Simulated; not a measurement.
The gradient vanishes at this geometry of [GeH5Si]+ (point group Cs).

```xyz
7

Si     1.2750    -0.1639     0.0342
Ge    -1.1035     0.1644    -0.1002
H      2.2361     0.8759     0.5050
H      1.9571    -1.4601    -0.2512
H     -1.4593    -0.2598     1.3447
H     -1.3038     1.6614    -0.3656
H     -1.6017    -0.8180    -1.1669
```
Charge +1, spin multiplicity 1.

Problem. Is this stationary point a minimum or a saddle point for PBE-D3(BJ)/def2-TZVP, restricted as run? Give the evidence from the Hessian.

Solution. Minimum. Vibrational wavenumbers (cm⁻¹): 66, 258, 328, 329, 544, 621, 694, 806, 819, 927, 2076, 2140, 2164, 2179, 2222. The finite-difference Hessian keeps the D3 coordination weights fixed. Another start of this set ends 0.390 eV lower at this level (bonds 2 Ge–H, 1 Ge–Si, 3 H–Si; Cs).
